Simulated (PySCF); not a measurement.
What settings do to a single point of [Er(C6H6)H2]+

The sound run of [Er(C6H6)H2]+ (singlet in the valence; each metal's 4f electrons, 11 of them, lie in its core potential, out of spins and levels) uses PySCF 2.14.0, RKS B3LYP, Er lcecp-1-SVP with ECP57, C def2-SVP, H def2-SVP; non-relativistic Hamiltonian with scalar-relativistic core potentials where named; density fitting; no spin-orbit coupling, grid (50, 194), threshold 1e-8 Eh and 55 cycles, at the relaxed geometry:

```xyz
15

Er    0.0000    0.3350   -0.7722
C     1.2191    0.7446    1.7645
C     0.0000    1.4410    1.8592
C    -1.2191    0.7446    1.7645
C    -1.2199   -0.6561    1.6062
C     0.0000   -1.3519    1.5368
C     1.2199   -0.6561    1.6062
H     2.1669    1.2843    1.8361
H     0.0000    2.5242    2.0116
H    -2.1669    1.2843    1.8361
H    -2.1643   -1.1995    1.5421
H     0.0000   -2.4367    1.4067
H     2.1643   -1.1995    1.5421
H     1.5528   -0.6840   -1.2894
H    -1.5528   -0.6840   -1.2894
```

There Er1 has a Mulliken charge of 0.79 e and the dipole about the centre of mass is 4.72 D. Each run below changes one thing and starts from free metal ions and neutral atoms unless it says otherwise; with 55 cycles, smearing, a level shift and second-order steps follow where DIIS fails, and their cycles count. Energy shifts count from the sound run. On f atoms grids over 110 angular points are at least (60, 302).

| change | outcome | cycles | energy shift (eV) | largest force component (eV/Å) | charge on Er1 (e) | dipole about the centre of mass (D) |
| --- | --- | --- | --- | --- | --- | --- |
| threshold 0.001 | converged | 5 | 0.0007 | 0.04 | 0.80 | 4.65 |

(1) One further run converged with energy shift (eV) 36.02, largest force component (eV/Å) 3.81, charge on Er1 (e) -0.44, dipole about the centre of mass (D) 12.07. Which change was it?
A. grid (99, 590)
B. start from a density of up to 30 smeared cycles (not counted)
C. spin (2S) set to 12, limit 66 cycles

(2) And the other changes listed?

Unsound on purpose, so not properties of the compound: spin (2S) set to 12, limit 66 cycles.

Forces carry noise of the integration grid, about 0.01 to 0.03 eV/Å.

An lcecp potential fixes the number of 4f electrons, so in runs with it no electron can move into or out of that shell.

## Answers

(1) C.

(2) 
```tsv
change	outcome	cycles	energy shift (eV)	largest force component (eV/Å)	charge on Er1 (e)	dipole about the centre of mass (D)
start from a density of up to 30 smeared cycles (not counted)	converged	7	0.0000	0.01	0.79	4.72
grid (99, 590)	converged	9	0.0008	0.01	0.79	4.72
```

Cost: 6 timed runs behind this (inputs of 15 atoms) took 6.3 to 95 s of wall time each (median 18 s), on 4 threads of Arm Neoverse V1. The hosts were shared, so the times are rough.
